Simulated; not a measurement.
Reaction (formal exchange of groups at the Se–B bond): `C[Se]B(C)F` + CH₃NH₂ → `C[Se]CN` + `CBF`

Gas-phase electronic energies from the program, PBE0-D4/def2-TZVP geometries. CBS: MP2 limit from def2 TZ/QZ plus the TZ coupled-cluster correction, frozen cores. This one scheme is used for every species. Functionals use def2-TZVPP. B3LYP here is the variant with VWN-RPA as its local correlation; programs differ in this. For Se outer-core shells are correlated without core-valence functions, which leaves a few kJ/mol of doubt a bond. Scalar relativity is left out up to krypton. One conformer a species, not always the lowest.

```json
{"level": "PBE-D4", "ΔE (kJ/mol)": "93.3", "difference from CCSD(T)/CBS": "-3.2"}
{"level": "r2SCAN-D4", "ΔE (kJ/mol)": "97.2", "difference from CCSD(T)/CBS": "0.7"}
{"level": "PBE0-D4", "ΔE (kJ/mol)": "96.8", "difference from CCSD(T)/CBS": "0.3"}
{"level": "B3LYP-D4", "ΔE (kJ/mol)": "91.7", "difference from CCSD(T)/CBS": "-4.8"}
{"level": "ωB97X-V", "ΔE (kJ/mol)": "94.2", "difference from CCSD(T)/CBS": "-2.3"}
{"level": "ωB97M-V", "ΔE (kJ/mol)": "94.5", "difference from CCSD(T)/CBS": "-2.0"}
{"level": "B2PLYP", "ΔE (kJ/mol)": "93.0", "difference from CCSD(T)/CBS": "-3.5"}
{"level": "PBE", "ΔE (kJ/mol)": "93.0", "difference from CCSD(T)/CBS": "-3.5"}
{"level": "r2SCAN", "ΔE (kJ/mol)": "97.1", "difference from CCSD(T)/CBS": "0.6"}
{"level": "PBE0", "ΔE (kJ/mol)": "96.4", "difference from CCSD(T)/CBS": "-0.1"}
{"level": "B3LYP", "ΔE (kJ/mol)": "91.1", "difference from CCSD(T)/CBS": "-5.4"}
{"level": "HF/def2-TZVPP", "ΔE (kJ/mol)": "93.9", "difference from CCSD(T)/CBS": "-2.6"}
{"level": "MP2/def2-TZVPP", "ΔE (kJ/mol)": "96.1", "difference from CCSD(T)/CBS": "-0.4"}
{"level": "SCS-MP2/def2-TZVPP", "ΔE (kJ/mol)": "93.3", "difference from CCSD(T)/CBS": "-3.2"}
{"level": "CCSD/def2-TZVPP", "ΔE (kJ/mol)": "96.1", "difference from CCSD(T)/CBS": "-0.4"}
{"level": "CCSD(T)/def2-TZVPP", "ΔE (kJ/mol)": "95.8", "difference from CCSD(T)/CBS": "-0.7"}
{"level": "HF/def2-QZVPP", "ΔE (kJ/mol)": "93.3", "difference from CCSD(T)/CBS": "-3.2"}
{"level": "MP2/def2-QZVPP", "ΔE (kJ/mol)": "96.3", "difference from CCSD(T)/CBS": "-0.2"}
{"level": "SCS-MP2/def2-QZVPP", "ΔE (kJ/mol)": "93.5", "difference from CCSD(T)/CBS": "-3.0"}
{"level": "HF/CBS(def2)", "ΔE (kJ/mol)": "93.2", "difference from CCSD(T)/CBS": "-3.3"}
{"level": "MP2/CBS(def2)", "ΔE (kJ/mol)": "96.8", "difference from CCSD(T)/CBS": "0.3"}
{"level": "CCSD/CBS(def2)", "ΔE (kJ/mol)": "96.8", "difference from CCSD(T)/CBS": "0.3"}
{"level": "CCSD(T)/CBS", "ΔE (kJ/mol)": "96.5", "difference from CCSD(T)/CBS": "0"}
```

Largest T1 diagnostic among the species: 0.012.

From PBE to PBE0 (25 % exact exchange), in def2-TZVPP and without D4, ΔE moves by +3.5 kJ/mol.

CCSD(T)/CBS has its own doubt, a few kJ/mol and more with outer-core shells, so smaller differences from it don't rank the levels.

Wall-clock times of runs on species here (7 to 11 atoms): PBE0-D4/def2-TZVPP single point (4 runs), 1.1 to 6 s each; PBE-D4/def2-TZVPP single point (4 runs), 1 to 4.6 s each; wB97X-V/def2-TZVPP single point (4 runs), 2.7 to 15 s each; MP2/def2-QZVPP single point (3 runs), 4.9 to 51 s each; PBE0-D4/def2-TZVP relaxation (4 runs), 4.4 to 46 s each; PBE0-D4/def2-TZVP vibrational analysis (3 runs), 25 s to 5.4 min each. They ran on 2 to 4 threads of AMD EPYC 7R13 or AMD EPYC 9R45 (where recorded). Some hosts were shared with other jobs. The program was a development build.
